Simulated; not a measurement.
Reactions of `[OH][Y]([OH])[OH]`.

Calculated with an electronic-structure code (gas phase, PBE0-D4/def2-TZVP geometries, no zero-point term in ΔE). CBS: MP2 limit from def2 TZ/QZ plus the TZ coupled-cluster correction, frozen cores. This one scheme is used for every species. Functionals use def2-TZVPP. Elements past krypton have def2 core potentials. For Y outer-core shells are correlated without core-valence functions, which leaves a few kJ/mol of doubt a bond. One conformer a species, not always the lowest.

```
                                                  reaction  PBE-D4 (kcal/mol)  MP2/CBS(def2) (kcal/mol)  B97M-V (kcal/mol)  PBE0-D4 (kcal/mol)  CCSD(T)/CBS(def2) (kcal/mol)
   `[OH][Y]([OH])[OH]` + CH₃OH → `C[O][Y]([OH])[OH]` + H₂O               -1.3                      -1.4               -1.1                -1.1                          -1.2
      `[OH][Y]([OH])[OH]` + H–F → `[OH][Y]([OH])[F]` + H₂O              -15.1                     -12.9              -15.6               -14.6                         -13.5
     `[OH][Y]([OH])[OH]` + HCl → `[OH][Y]([OH])[Cl]` + H₂O              -15.4                     -16.3              -17.0               -17.2                         -16.4
    `[OH][Y]([OH])[OH]` + NH₃ → `[NH2][Y]([OH])[OH]` + H₂O               17.3                      18.2               18.9                17.5                          17.8
    `[OH][Y]([OH])[OH]` + CH₄ → `[CH3][Y]([OH])[OH]` + H₂O               47.1                      48.9               49.0                47.0                          47.6
`[OH][Y]([OH])[OH]` + `CNC` → `C[N](C)[Y]([OH])[OH]` + H₂O               17.3                      18.1               19.1                18.1                          18.2
```

Largest T1 diagnostic: 0.014, for `[OH][Y]([OH])[F]`.

Wall times of runs on species here (2 to 14 atoms): PBE0-D4/def2-TZVPP single point (14 runs), 0.15 to 2.8 s each on 2 to 4 threads, plus one NVIDIA H100 GPU for one of the runs; PBE0-D4/def2-TZVP vibrational analysis (14 runs), 0.8 s to 2.4 min each on 2 to 4 threads, plus one NVIDIA H100 GPU for one of the runs. They ran on AMD EPYC 7R13 or Arm Neoverse V1 (where recorded). Some hosts and some GPUs were shared, so the times are rough. The program was a development build.
